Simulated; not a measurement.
`[CH3][Al]([SH])[Cl]` + NH₃ → `[NH2][Al]([SH])[Cl]` + CH₄  (ligand exchange at the Al–C bond)

Isolated molecules relaxed with PBE0-D4/def2-TZVP; ΔE leaves out vibrations. CCSD(T)/CBS adds triple-zeta CCSD(T) − MP2 to the extrapolated MP2 energy (def2 sets, frozen cores). This one scheme is used for every species. Functionals use def2-TZVPP. One conformer a species, not always the lowest.

| level | ΔE (kJ/mol) |
| --- | --- |
| RPA@PBE/def2-TZVPP | -87.0 |
| CCSD(T)/def2-SVP | -91.3 |

What does CCSD(T)/CBS give? (Estimate.)

Computed: -87.7 kJ/mol. The listed levels differ from it by 0.7, -3.6 kJ/mol.

Largest T1 diagnostic among the species: 0.010.

From BLYP to BHLYP (50 % exact exchange), in def2-TZVPP and without D4, ΔE moves by −5.9 kJ/mol. At CCSD(T), def2-SVP lies −3.6 kJ/mol from the extrapolated value and def2-TZVPP −0.7 kJ/mol. In def2-TZVPP, CCSD(T) changes the Hartree–Fock value by +9.7 kJ/mol (the triples alone add +1.5 kJ/mol) and MP2 changes it by +7.7 kJ/mol.

CCSD(T)/CBS has its own doubt, a few kJ/mol and more with outer-core shells, so smaller differences from it don't rank the levels.

Wall-clock times of runs on species here (4 to 8 atoms): CCSD(T)/def2-SVP single point (4 runs), 0.2 to 2.6 s each; PBE0-D4/def2-TZVP vibrational analysis (4 runs), 1.7 s to 2.3 min each. They ran on 2 threads of AMD EPYC 7R13 (where recorded). Some hosts were shared, and the program was a development build.
